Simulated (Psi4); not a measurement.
Psi4 was given this input:
```
memory 2 GB

molecule mol {
-1 1
C     1.117013   -0.455382    0.165849
C     0.080549    0.685375    0.063515
O    -1.266793    0.000531   -0.217414
H    -1.540679   -0.297999    0.655228
H     0.274185    1.164554   -0.944485
H     2.122451   -0.018779    0.235434
H     0.953800   -1.039116    1.085718
H     1.139219   -1.192866   -0.668773
}

set {
  basis def2-sv(p)
  reference rhf
}

energy('scs-mp2')
print_variables()
```

Task: Estimate the nuclear repulsion energy that SCS-MP2/def2-SV(P) run with Psi4 1.11 returns for this input.

Result: 72.1472 Eh

Task: What plain MP2 correlation energy, before spin-component scaling, does the SCS-MP2/def2-SV(P) run print?

Result: -0.4507 Eh

Task: What number of basis functions does SCS-MP2/def2-SV(P) give?

Result: 52

Task: Give the total energy at the level SCS-MP2/def2-SV(P).

Result: -307.358923 Ry

A gas-phase anion may not be bound at this level; its values then depend on the basis.
